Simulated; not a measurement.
C2H3N2, SMILES `C[N+]C#N` (lower triplet) (charge 1, multiplicity 3). This triplet lies 0.87 eV below the relaxed singlet at the level B3LYP/cc-pVTZ // B3LYP-D3(BJ)/def2-TZVP.

All values below come from r2SCAN0/cc-pVTZ // B3LYP-D3(BJ)/def2-TZVP.

Input:
```yaml
crystal:
  periodic: [false, false, false]
  atoms:
    - { symbol: C, position_ang: [-0.961858, 0.13402, 0.011066] }
    - { symbol: N, position_ang: [0.431736, -0.060524, -0.005439] }
    - { symbol: C, position_ang: [1.603595, -0.223451, -0.018345] }
    - { symbol: N, position_ang: [2.845285, -0.396344, -0.032932] }
    - { symbol: H, position_ang: [-1.360891, -0.288694, 0.93999] }
    - { symbol: H, position_ang: [-1.394522, -0.375082, -0.857473] }
    - { symbol: H, position_ang: [-1.163344, 1.210077, -0.036869] }
basis:
  gaussian: { orbitals: cc-pVTZ }
hamiltonian:
  xc: r2scan0
total_charge: 1
magnetization:
  spin_polarized: true
  initial_magnetization: 2
```

Output:

```
Functional definition: r2SCAN0
882 factors; their error is unknown
mean field evaluation 1: about -5083.3610 eV, gradient 3.7e1 eV
mean field evaluation 2: about -5078.9803 eV, gradient 4.7e1 eV
mean field evaluation 4: about -5089.0292 eV, gradient 2.4e0 eV
mean field evaluation 8: about -5089.1151 eV, gradient 1.2e-1 eV
mean field evaluation 16: about -5089.1141 eV, gradient 3.2e-4 eV
mean field -5089.11408845 eV, -187.0214932251 hartree, gradient 5.6e-5 eV, S^2 2.108925; 0 other end points of the search recorded, 0 dependent functions left out
reference -5089.11409539 eV, -187.0214934801 hartree; 15, 13 occupied and 147, 149 virtual orbitals, 882 factors
Total energy: -5089.11409539 eV, -187.0214934801 hartree
```
